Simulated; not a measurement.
Results of a calculation; reference values are marked as such.
Po LXXIV, configuration [Ne] 3s1. Code: a radial shooting solver on a logarithmic mesh with Libxc functionals. Model: non-relativistic Kohn-Sham, PBE, spin-polarised, spherical densities, point nucleus; open shells are filled with parallel spins first (spin-orbit coupling, left out, can overturn this in heavy ions); relativity is left out, which matters for an element this heavy.

Normalised radial functions P(r) = r R(r), r in bohr:

```
   r/bohr * 1s up, o 3s up, + 3s down (the largest magnitude, 6.64, reaches the edge; | marks zero, & curves that meet)
 0.001417                             |&      *
 0.001967                             | &       *
 0.002731                             | &           *
 0.003761                             |  &             *
 0.005221                             |   &                *
  0.00719                             |   &                   *
 0.009981                             |   &                      *
  0.01385                             |  &                       *
  0.01908                             | &                     *
  0.02649                            &|                 *
  0.03677                        &    |          *
  0.05063                      &      |    *
  0.07029                        &    |*
   0.0968                             * &
   0.1344                             *         &
   0.1865                             *          &
   0.2569                             *     &
   0.3566                             *&
   0.4911                             &
```

1s up: eigenvalue -89820 eV, 0 radial nodes, <r> = 0.0180 bohr, 90 % of the charge inside 0.0320 bohr. 3s up: eigenvalue -8713.3 eV, 2 radial nodes at r = 0.0230, 0.0885 bohr, <r> = 0.173 bohr, 90 % of the charge inside 0.249 bohr. 3s down (empty): eigenvalue -8685.6 eV, 2 radial nodes at r = 0.0230, 0.0885 bohr, <r> = 0.172 bohr, 90 % of the charge inside 0.249 bohr.

Time and hardware: the run behind this took 0.1 s of wall time on one thread (processor not recorded).
